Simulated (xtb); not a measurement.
xtb input:

```bash
xtb mol.xyz --gfn 2 --sp --chrg 1 --uhf 1
```
mol.xyz:
```
3

Zn     0.00000000     0.00000000     0.00000000
Br    -0.00000000    -0.00000000    -2.27035735
Br     0.00000000     0.00000000     2.27035735
```

Problem. What final total energy does it print?

Solution. -8.22848 Eh (GFN2-xTB).
